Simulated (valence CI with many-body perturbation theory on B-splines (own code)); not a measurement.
The numbers below are computed, except where a source is named.
## Sensitivity of CI+MBPT for Rf XCII

Level of theory: relativistic CI+MBPT: three valence electrons over a frozen Dirac-Fock core [Ne], a basis of 6 s, 6 p, 5 d, 3 f, 1 g functions for each j, with the one-electron correlation potential Σ1 (screened to all orders), the two-electron term Σ2, the three-electron term Σ3, Breit, model QED; selected single and double excitations, second order for the rest, scaled by the run's own slope (own B-spline code, finite nucleus).

The last digits are not significant, and no measured levels were compared; by estimate large intervals hold to a few tenths of a per cent, small ones and those within an open d or f shell to about a per cent.

The reference run has the lowest level (3s^2 3p1/2) J=1/2 and an ionisation energy of 15984.6 eV. Its largest variational space holds 2880 state functions.

Levels are named by their leading jj configuration (3d3/2^4 stands for four electrons in 3d with j = 3/2), which in mixed levels can hold well under half, so a name can repeat and another be missing. Letters in brackets count levels of one name in rising energy.

Changed runs:
A. natural orbitals for correlation on → off
B. Breit term on → off
C. Breit term on → off; logarithmic knot step 0.27 → 0.33
D. scale of Σ1 1 → -1 (bad on purpose)

Excitation energies of the reference run in cm⁻¹, and shifts in cm⁻¹:

```tsv
Level	Reference	A	B	C	D
(3s 3p1/2^2) J=1/2	2417520	-262	-132758	-132750	+6927
(3s^2 3p3/2) J=3/2	16147200	-1833	+176980	+176961	-8965
(3s 3p1/2 3p3/2) J=3/2 [a]	18145500	-3016	+52421	+52411	-2096
(3s 3p1/2 3p3/2) J=5/2	18384000	-2714	+71711	+71700	-2102
(3s 3p1/2 3p3/2) J=3/2 [b]	18557100	-2408	+96319	+96308	-2277
(3s 3p1/2 3p3/2) J=1/2	18763800	-2113	+50024	+50013	-2113
(3s^2 3d3/2) J=3/2	19163900	-1193	+145593	+145580	-2548
(3s 3p1/2 3d3/2) J=3/2 [a]	20740000	-3281	+41403	+41397	+4200
(3s 3p1/2 3d3/2) J=5/2	20997600	-2915	+76109	+76103	+4163
(3p1/2^2 3p3/2) J=3/2	21025900	-2643	-24720	-24725	+4481
(3s 3p1/2 3d3/2) J=1/2	21369900	-2041	+50172	+50165	+4137
(3s 3p1/2 3d3/2) J=3/2 [b]	21559000	-1796	+24691	+24685	+4279
Ionisation energy (eV)	15984.6	-0.6	+37.8	+37.8	-3.2
```

Time and hardware: 4 timed runs behind this took 7 to 8 s of wall time each, on one thread of Arm Neoverse V2. The hosts were shared with other jobs, which can slow a run.
